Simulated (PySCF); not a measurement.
PySCF was given this input, for a molecule with one methyl C–H bond (C3–H11) stretched to 2.4 times its normal length:
```python
from pyscf import gto, scf, mcscf, mrpt
import numpy

mol = gto.M(
    atom='''
Si   -2.28641148   -0.18387911   -0.31503714
C    -3.05089548   -1.61345970    0.68309168
C    -2.69764291    1.47887527    0.50942585
C    -0.41469034   -0.44377687   -0.38482810
C     0.51085825    0.43089856   -0.00114692
Ge    2.42765211    0.11927184   -0.08545860
H    -2.80924628   -0.20274805   -1.69473594
H    -4.13175260   -1.52214012    0.73348066
H    -2.67466431   -1.63594104    1.70230813
H    -2.82442923   -2.57353008    0.22927352
H    -1.74841639    1.60699183    2.93500865
H    -2.28354950    2.31078829   -0.05225808
H    -3.77134164    1.62961034    0.57064494
H    -0.07260864   -1.39878872   -0.77219038
H     0.19686793    1.39188251    0.38890886
H     2.72284367   -1.24311680   -0.62388518
H     3.07127981    0.23274429    1.26210551
H     3.11784900    1.12136708   -0.95779766
''',
    basis='sto-3g',
    verbose=3,
)

mf = scf.RHF(mol)
mf.kernel()
mc = mcscf.CASSCF(mf, 3, 4)
mc.fix_spin_(ss=0.0)
mc.kernel()
occ = numpy.linalg.eigvalsh(mc.fcisolver.make_rdm1(mc.ci, mc.ncas, mc.nelecas))[::-1]
ss = mc.fcisolver.spin_square(mc.ci, mc.ncas, mc.nelecas)[0]
print('natural occupations', occ.round(4), ' <S^2>', round(ss, 4))
e2 = mrpt.NEVPT(mc).kernel()
print('E(NEVPT2) = %.10f' % (mc.e_tot + e2))
```

Problem. Give the SCF-reference Mulliken (on the basis functions themselves) charges in atom order at the level CASSCF(4,3)+NEVPT2/STO-3G (PySCF).

Solution. Si1 0.81, C2 -0.36, C3 -0.25, C4 -0.25, C5 -0.22, Ge6 0.58, H7 -0.16, H8 0.05, H9 0.06, H10 0.05, H11 -0.09, H12 0.05, H13 0.05, H14 0.04, H15 0.04, H16 -0.13, H17 -0.13, H18 -0.13

Problem. What NEVPT2 correction does CASSCF(4,3)+NEVPT2/STO-3G give?

Solution. -0.2940 Eh

Problem. What total energy does CASSCF(4,3)+NEVPT2/STO-3G give?

Solution. -2494.111861 Ha

Problem. What is the computed SCF-reference HOMO-LUMO gap (CASSCF(4,3)+NEVPT2/STO-3G)?

Solution. 8.09 eV
